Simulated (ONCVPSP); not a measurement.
# PBE ONCV dataset for Ge (Z = 32), scalar-relativistic all-electron reference.

The input file (ONCVPSP 4.0.1):

```
# ATOM AND REFERENCE CONFIGURATION
# atsym  z   nc   nv     iexc    psfile
  Ge 32.00    3    5        4      upf
#
#   n    l    f
    1    0    2.00
    2    0    2.00
    2    1    6.00
    3    0    2.00
    3    1    6.00
    3    2   10.00
    4    0    2.00
    4    1    2.00
#
# PSEUDOPOTENTIAL AND OPTIMIZATION
# lmax
    2
#
#   l,   rc,      ep,       ncon, nbas, qcut
    0    1.15    0.00    4    9    9.10
    1    0.95    0.00    5   10   15.20
    2    1.35    0.00    4    9   12.60
#
# LOCAL POTENTIAL
# lloc, lpopt,  rc(5),   dvloc0
    4    3    0.85    3.00
#
# VANDERBILT-KLEINMAN-BYLANDER PROJECTORs
# l, nproj, debl
    0    2    2.90
    1    2    1.50
    2    3    1.10
#
# MODEL CORE CHARGE
# icmod, fcfact, rcfact
    3    4.25    1.45
#
# LOG DERIVATIVE ANALYSIS
# epsh1, epsh2, depsh
   -8.00    5.00    0.04
#
# OUTPUT GRID
# rlmax, drl
    6.00    0.01
#
# TEST CONFIGURATIONS
# ncnf
    4
# nvcnf
#   n    l    f
    5
    3    0    2.00
    3    1    6.00
    3    2   10.00
    4    0    2.00
    4    1    1.00
#
    5
    3    0    2.00
    3    1    6.00
    3    2   10.00
    4    0    2.00
    4    1    0.00
#
    5
    3    0    2.00
    3    1    6.00
    3    2   10.00
    4    0    1.00
    4    1    0.00
#
    5
    3    0    2.00
    3    1    6.00
    3    2   10.00
    4    0    0.00
    4    1    0.00
#
```

Command:

```bash
oncvpsp.x < Ge.dat > Ge.out
```

The program printed (shortened: citation, most of the input echo, consistency checks and plot data are left out):

```
ONCVPSP  (Optimized Norm-Conservinng Vanderbilt PSeudopotential)
scalar-relativistic version 4.0.1

#   n    l    f        energy (Ha)
    1    0    2.00    -4.0281571E+02
    2    0    2.00    -5.0412488E+01
    2    1    6.00    -4.4051811E+01
    3    0    2.00    -6.1919266E+00
    3    1    6.00    -4.2489733E+00
    3    2   10.00    -1.0771536E+00
    4    0    2.00    -4.3112376E-01
    4    1    2.00    -1.4315416E-01

Reference configufation results
  iterations    25
  all-electron total energy (Ha)   -2.09883316D+03

Begin loop to  construct optimized pseudo wave functions
and semi-local pseudopoentials for all angular momenta

Calculating optimized projector #   1

 for l=   0

    Fraction of norm inside rc  0.972490
    Optimizing pswf for qcut=   9.11 a_B^-1,  ecut=  41.46 Ha
    Residual kinetic energy error=  1.68D-05 Ha

    Energy error per electron        Cutoff
         Ha          eV             Ha
         0.01000     0.27211       16.76
         0.00100     0.02721       21.06
         0.00010     0.00272       30.46
         0.00001     0.00027       73.10

Calculating optimized projector #   2

 for l=   0

    Fraction of norm inside rc  0.076260
    Optimizing pswf for qcut=   9.11 a_B^-1,  ecut=  41.46 Ha
    Residual kinetic energy error=  4.97D-05 Ha

    Energy error per electron        Cutoff
         Ha          eV             Ha
         0.01000     0.27211       13.31
         0.00100     0.02721       18.77
         0.00010     0.00272       37.94
         0.00001     0.00027      108.94

Calculating optimized projector #   1

 for l=   1

    Fraction of norm inside rc  0.878178
    Optimizing pswf for qcut=  15.20 a_B^-1,  ecut= 115.53 Ha
    Residual kinetic energy error=  7.24D-07 Ha

    Energy error per electron        Cutoff
         Ha          eV             Ha
         0.01000     0.27211       47.48
         0.00100     0.02721       58.57
         0.00010     0.00272       67.57
         0.00001     0.00027       77.87

Calculating optimized projector #   2

 for l=   1

    Fraction of norm inside rc  0.021002
    Optimizing pswf for qcut=  15.20 a_B^-1,  ecut= 115.53 Ha
    Residual kinetic energy error=  1.02D-07 Ha

    Energy error per electron        Cutoff
         Ha          eV             Ha
         0.01000     0.27211       31.82
         0.00100     0.02721       45.76
         0.00010     0.00272       56.77
         0.00001     0.00027       66.23

   Wellstate for l =  2  n =  4
     eigenvalue =   0.0228
     asymptotic potential =   0.5228
     half-point radius = 66.3849

   Wellstate for l =  2  n =  5
     eigenvalue =   1.1228
     asymptotic potential =   1.6228
     half-point radius =  4.6402

Calculating optimized projector #   1

 for l=   2

    Fraction of norm inside rc  0.926346
    Optimizing pswf for qcut=  12.59 a_B^-1,  ecut=  79.31 Ha
    Residual kinetic energy error=  9.19D-07 Ha

    Energy error per electron        Cutoff
         Ha          eV             Ha
         0.01000     0.27211       53.04
         0.00100     0.02721       61.89
         0.00010     0.00272       68.34
         0.00001     0.00027       73.76

Calculating optimized projector #   2

 for l=   2

    Fraction of norm inside rc  0.000167
    Optimizing pswf for qcut=  12.59 a_B^-1,  ecut=  79.31 Ha
    Residual kinetic energy error=  6.96D-07 Ha

    Energy error per electron        Cutoff
         Ha          eV             Ha
         0.01000     0.27211        0.08
         0.00100     0.02721       19.41
         0.00010     0.00272       37.82
         0.00001     0.00027       51.00

Calculating optimized projector #   3

 for l=   2

    Fraction of norm inside rc  0.046443
    Optimizing pswf for qcut=  12.59 a_B^-1,  ecut=  79.31 Ha
    Residual kinetic energy error=  1.17D-06 Ha

    Energy error per electron        Cutoff
         Ha          eV             Ha
         0.01000     0.27211       46.13
         0.00100     0.02721       57.92
         0.00010     0.00272       66.96
         0.00001     0.00027       73.75

Construct Vanderbilt / Kleinmman-Bylander projectors

B matrix Hermiticity error, ll=   0
   1   2    1.0060E-03

  Orthonormal projector coefficients  4.1207E+00 -7.1780E-01

B matrix Hermiticity error, ll=   1
   1   2    4.8705E-04

  Orthonormal projector coefficients -5.0999E+00 -2.8006E-01

B matrix Hermiticity error, ll=   2
   1   2    7.3638E-06
   1   3   -2.2102E-04
   2   3    1.9453E-06

  Orthonormal projector coefficients -1.7268E+01 -8.4241E+00 -1.9979E+00

Model core correction analysis
  based on d2Exc/dn_idn_j

d2excae - all-electron derivatives

   -4.648929D-02   -4.352233D-02   -3.467127D-02   -2.695148D-03
   -1.221548D-03
   -4.352246D-02   -4.229307D-02   -3.426793D-02   -3.107600D-03
   -1.380043D-03
   -3.467157D-02   -3.426811D-02   -3.327379D-02   -5.844769D-03
   -2.590945D-03
   -2.695004D-03   -3.107385D-03   -5.844301D-03   -3.187473D-02
   -2.444178D-02
   -1.221536D-03   -1.380006D-03   -2.590760D-03   -2.444037D-02
   -2.623767D-02

d2excps - pseudofunction derivatives with no core correction

   -6.395280D-02   -4.684265D-02   -3.268163D-02   -4.623034D-03
   -1.628473D-03
   -4.684515D-02   -4.457994D-02   -3.515179D-02   -3.510171D-03
   -1.600074D-03
   -3.268171D-02   -3.515189D-02   -3.417831D-02   -5.361957D-03
   -2.466793D-03
   -4.624308D-03   -3.509996D-03   -5.361488D-03   -3.192438D-02
   -2.442665D-02
   -1.628612D-03   -1.600052D-03   -2.466605D-03   -2.442525D-02
   -2.623293D-02

rms 2nd derivative error    3.748378E-03

rmatch, rhocmatch    0.3191   97.3803

Teter function model core charge with specified parameters

d2excps - pseudofunction derivatives with core correction

   -4.385583D-02   -4.055504D-02   -3.136385D-02   -2.907679D-03
   -1.327271D-03
   -4.055502D-02   -4.088966D-02   -3.419159D-02   -3.008299D-03
   -1.426111D-03
   -3.136382D-02   -3.419161D-02   -3.409458D-02   -5.249374D-03
   -2.414442D-03
   -2.907545D-03   -3.008096D-03   -5.248903D-03   -3.177778D-02
   -2.440298D-02
   -1.327260D-03   -1.426079D-03   -2.414255D-03   -2.440158D-02
   -2.622501D-02

rms 2nd derivative error    1.414231E-03

Pseudoatom total energy -283.474753

Diagnostic tests using Vanderbilt-Kleinman-Bylander pseudopotentials
  1 or more projectors used as specified by nproj input data

   l    rcore       rmatch      e in        delta e   norm test  slope test

   0   1.1546115   1.1896681  -6.1919266   0.0000042   1.0004828   1.0004467
   0   1.1546115   1.1896681  -0.4311238   0.0000078   1.0000261   1.0000242

   1   0.9534557   0.9824047  -4.2489733  -0.0001385   1.0003133   1.0003163
   1   0.9534557   0.9824047  -0.1431542   0.0000109   1.0000681   1.0001117

   2   1.3570048   1.3982064  -1.0771536  -0.0000053   1.0002035   1.0002201
   2   1.3570048   1.3982064   0.0228464   0.0000062   1.0003143   1.0003143
   2   1.3570048   1.3982064   1.1228464   0.0000324   1.0002867   1.0002867

 Testing for bound ghosts
   n   l    E NL Schr. Eq   E Basis Diag.   E Cutoff

   1   0       -6.191922       -6.191922    263.38
   2   0       -0.431116       -0.329631    263.38

   2   1       -4.249112       -4.249047    551.03
   3   1       -0.143143        0.358039    551.03

   3   2       -1.077159       -1.077035    301.58

 Testing for highly-localized positive-energy ghosts
       l    <radius>/rc     E Basis Diag.   E Cutoff

Test configuration 0

   n   l     f        eae           eps        diff
   1   0  2.0000 -402.81570560
   2   0  2.0000  -50.41248757
   2   1  6.0000  -44.05181077
   3   0  2.0000   -6.19192659   -6.19192241    4.17D-06
   3   1  6.0000   -4.24897334   -4.24911188   -1.39D-04
   3   2 10.0000   -1.07715362   -1.07715893   -5.31D-06
   4   0  2.0000   -0.43112376   -0.43111594    7.82D-06
   4   1  2.0000   -0.14315416   -0.14314327    1.09D-05

    Total energies and differences
      AE_ref= -2.09883316D+03  AE_tst= -2.09883316D+03  dif=  0.00D+00
      PS_ref= -2.83474753D+02  PS_tst= -2.83474753D+02  dif=  6.31D-12
      PSP excitation error= -6.31D-12

Test configuration 1

   n   l     f        eae           eps        diff
   1   0  2.0000 -403.15060002
   2   0  2.0000  -50.74465659
   2   1  6.0000  -44.38432619
   3   0  2.0000   -6.52362329   -6.52380642   -1.83D-04
   3   1  6.0000   -4.58069972   -4.58096646   -2.67D-04
   3   2 10.0000   -1.40818962   -1.40834764   -1.58D-04
   4   0  2.0000   -0.72980429   -0.72978562    1.87D-05
   4   1  1.0000   -0.41315242   -0.41313146    2.10D-05

    Total energies and differences
      AE_ref= -2.09883316D+03  AE_tst= -2.09855959D+03  dif=  2.74D-01
      PS_ref= -2.83474753D+02  PS_tst= -2.83201163D+02  dif=  2.74D-01
      PSP excitation error= -1.96D-05

Test configuration 2

   n   l     f        eae           eps        diff
   1   0  2.0000 -403.55957955
   2   0  2.0000  -51.14734444
   2   1  6.0000  -44.78776752
   3   0  2.0000   -6.92516083   -6.92602767   -8.67D-04
   3   1  6.0000   -4.98220147   -4.98287808   -6.77D-04
   3   2 10.0000   -1.80786425   -1.80838313   -5.19D-04
   4   0  2.0000   -1.07491036   -1.07490199    8.37D-06

    Total energies and differences
      AE_ref= -2.09883316D+03  AE_tst= -2.09799220D+03  dif=  8.41D-01
      PS_ref= -2.83474753D+02  PS_tst= -2.82633728D+02  dif=  8.41D-01
      PSP excitation error= -7.22D-05

Test configuration 3

   n   l     f        eae           eps        diff
   1   0  2.0000 -404.08879965
   2   0  2.0000  -51.66384468
   2   1  6.0000  -45.30535013
   3   0  2.0000   -7.44173834   -7.44630709   -4.57D-03
   3   1  6.0000   -5.49827965   -5.50098536   -2.71D-03
   3   2 10.0000   -2.31871468   -2.32050979   -1.80D-03
   4   0  1.0000   -1.48670540   -1.48703894   -3.34D-04

    Total energies and differences
      AE_ref= -2.09883316D+03  AE_tst= -2.09671363D+03  dif=  2.12D+00
      PS_ref= -2.83474753D+02  PS_tst= -2.81354882D+02  dif=  2.12D+00
      PSP excitation error= -3.48D-04

Test configuration 4

psatom: WARNING lschvkbb convergence error n,l,iter=   3   1   4
ea(ii),et,emin,emax -1.558612E-01 -1.714473E-01 -1.714473E-01 -1.714473E-01
run_config: WARNING for fully non-local PS atom, stg. 1
 WARNING no output for configuration 5
```

The run took about 6.5 s on one core of a shared server CPU.
